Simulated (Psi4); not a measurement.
H2P, charge +1, singlet, geometry from GFN2-xTB (a state made from the parent by changing its charge); Psi4 1.11 with PBE0/6-31G*.

Psi4 was given this input:
```
memory 2 GB

molecule mol {
1 1
P     0.002989   -0.000868    0.113616
H    -0.022211    1.044629   -0.844191
H    -0.022621   -1.031604   -0.860048
}

set {
  basis 6-31g*
  reference rks
}

energy('pbe0')
print_variables()
```

Task: Predict the main parts of the log of this Psi4 run.

Result: 
```
   => Loading Basis Set <=

    Name: 6-31G*
    Role: ORBITAL
    Keyword: BASIS

         ---------------------------------------------------------
                                   SCF
               by Justin Turney, Rob Parrish, Andy Simmonett
                          and Daniel G. A. Smith
                              RKS Reference
         ---------------------------------------------------------

  ==> Geometry <==

    Molecular point group: cs
    Full point group: Cs

    Geometry (in Angstrom), charge = 1, multiplicity = 1:

       Center              X                  Y                   Z               Mass
    ------------   -----------------  -----------------  -----------------  -----------------
         P           -0.059026764274    -0.000450947876     0.000000000000    30.973761998420
         H            0.899111685657     1.045046052130     0.000000000000     1.007825032230
         H            0.914973983664    -1.031186947882     0.000000000000     1.007825032230

  Running in cs symmetry.

  Rotational constants: A =      9.54377  B =      7.76004  C =      4.27998 [cm^-1]
  Rotational constants: A = 286114.91842  B = 232640.07351  C = 128310.66050 [MHz]
  Nuclear repulsion =   11.449405780953642

  Charge       = 1
  Multiplicity = 1
  Electrons    = 16
  Nalpha       = 8
  Nbeta        = 8

  ==> Algorithm <==

  SCF Algorithm Type is DF.
  DIIS enabled.
  MOM disabled.
  Fractional occupation disabled.
  Guess Type is SAD.
  Energy threshold   = 1.00e-06
  Density threshold  = 1.00e-06
  Integral threshold = 1.00e-12

  ==> Primary Basis <==

  Basis Set: 6-31G*
    Blend: 6-31G*
    Number of shells: 12
    Number of basis functions: 23
    Number of Cartesian functions: 23
    Spherical Harmonics?: false
    Max angular momentum: 2

  ==> DFT Potential <==

   => LibXC <=

    Version 7.1.2
    S. Lehtola, C. Steigemann, M. J. T. Oliveira, and M. A. L. Marques,  SoftwareX 7, 1–5 (2018) (10.1016/j.softx.2017.11.002)

   => Composite Functional: PBE0 <=

    PBE0 Hyb-GGA Exchange-Correlation Functional

    C. Adamo and V. Barone,  J. Chem. Phys. 110, 6158 (1999) (10.1063/1.478522)
    M. Ernzerhof and G. E. Scuseria,  J. Chem. Phys. 110, 5029 (1999) (10.1063/1.478401)

    Deriv               =              1
    GGA                 =           TRUE
    Meta                =          FALSE

    Exchange Hybrid     =           TRUE
    MP2 Hybrid          =          FALSE

   => Exchange Functionals <=

    0.7500   Perdew, Burke & Ernzerhof

   => Exact (HF) Exchange <=

    0.2500               HF

   => Correlation Functionals <=

    1.0000   Perdew, Burke & Ernzerhof

   => LibXC Density Thresholds  <==

    XC_HYB_GGA_XC_PBEH:  1.00E-15

   => Molecular Quadrature <=

    Radial Scheme          =       TREUTLER
    Pruning Scheme         =           NONE
    Nuclear Scheme         =       TREUTLER

    Blocking Scheme        =         OCTREE
    BS radius alpha        =              1
    Pruning alpha          =              1
    Radial Points          =             75
    Spherical Points       =            302
    Total Points           =          65307
    Total Blocks           =            543
    Max Points             =            256
    Max Functions          =             23
    Weights Tolerance      =       1.00E-15

   => Loading Basis Set <=

    Name: (6-31G* AUX)
    Role: JKFIT
    Keyword: DF_BASIS_SCF

  ==> Integral Setup <==

  SCF_SUBTYPE=INCORE selected. In-core MEM_DF algorithm will be used.
  Using in-core AOs.

  ==> MemDFJK: Density-Fitted J/K Matrices <==

    J tasked:                   Yes
    K tasked:                   Yes
    wK tasked:                   No
    Algorithm:                 Core
    Schwarz Cutoff:           1E-12
    Mask sparsity (%):       0.0000
    Fitting Condition:        1E-10

   => Auxiliary Basis Set <=

  Basis Set: (6-31G* AUX)
    Blend: CC-PVDZ-JKFIT
    Number of shells: 54
    Number of basis functions: 180
    Number of Cartesian functions: 180
    Spherical Harmonics?: false
    Max angular momentum: 3

  Minimum eigenvalue in the overlap matrix is 1.2259819450E-02.
  Reciprocal condition number of the overlap matrix is 2.7682964265E-03.
    Using symmetric orthogonalization.

  ==> Pre-Iterations <==

  SCF Guess: Superposition of Atomic Densities via on-the-fly atomic UHF (no occupation information).

   -------------------------
    Irrep   Nso     Nmo
   -------------------------
     A'        18      18
     A"         5       5
   -------------------------
    Total      23      23
   -------------------------

  ==> Iterations <==

                           Total Energy        Delta E     RMS |[F,P]|

   @DF-RKS iter SAD:  -342.03521836107052   -3.42035e+02   0.00000e+00
   @DF-RKS iter   1:  -341.97760938887825    5.76090e-02   3.91983e-03 ADIIS/DIIS
   @DF-RKS iter   2:  -341.98095797368529   -3.34858e-03   1.05390e-03 ADIIS/DIIS
   @DF-RKS iter   3:  -341.98120561308144   -2.47639e-04   3.43848e-04 ADIIS/DIIS
   @DF-RKS iter   4:  -341.98123109645030   -2.54834e-05   4.04106e-05 DIIS
   @DF-RKS iter   5:  -341.98123155642475   -4.59974e-07   7.07610e-06 DIIS
   @DF-RKS iter   6:  -341.98123157087360   -1.44489e-08   1.53583e-07 DIIS
  Energy and wave function converged.

  ==> Post-Iterations <==

   Electrons on quadrature grid:
      Ntotal   =   16.0000023759 ; deviation = 2.376e-06

    Orbital Energies [Eh]
    ---------------------

    Doubly Occupied:

[...]
    Virtual:

[...]
    Final Occupation by Irrep:
             Ap   App
    DOCC [     7,    1 ]
    NA   [     7,    1 ]
    NB   [     7,    1 ]

  @DF-RKS Final Energy:  -341.98123157087360

   => Energetics <=

    Nuclear Repulsion Energy =             11.4494057809536418
    One-Electron Energy =                -489.6469939242754208
    Two-Electron Energy =                 153.9600082179441927
    DFT Exchange-Correlation Energy =     -17.7436516454960902
    Empirical Dispersion Energy =           0.0000000000000000
    VV10 Nonlocal Energy =                  0.0000000000000000
    Total Energy =                       -341.9812315708736037

Computation Completed

Properties will be evaluated at   0.000000,   0.000000,   0.000000 [a0]

Properties computed using the SCF density matrix

 Multipole Moments:

 ------------------------------------------------------------------------------------
     Multipole            Electronic (a.u.)      Nuclear  (a.u.)        Total (a.u.)
 ------------------------------------------------------------------------------------

 L = 1.  Multiply by 2.5417464519 to convert [e a0] to [Debye]
 Dipole X            :         -1.2147057            1.7549588            0.5402531
 Dipole Y            :         -0.0092799            0.0134074            0.0041275
 Dipole Z            :          0.0000000            0.0000000            0.0000000
 Magnitude           :                                                    0.5402688

 ------------------------------------------------------------------------------------

  Variable Map:
  ----------------------------------------------------------------------------
[...]
  Array Variable Map:
  ----------------------------------------------------------------------------
[...]
[...]
```
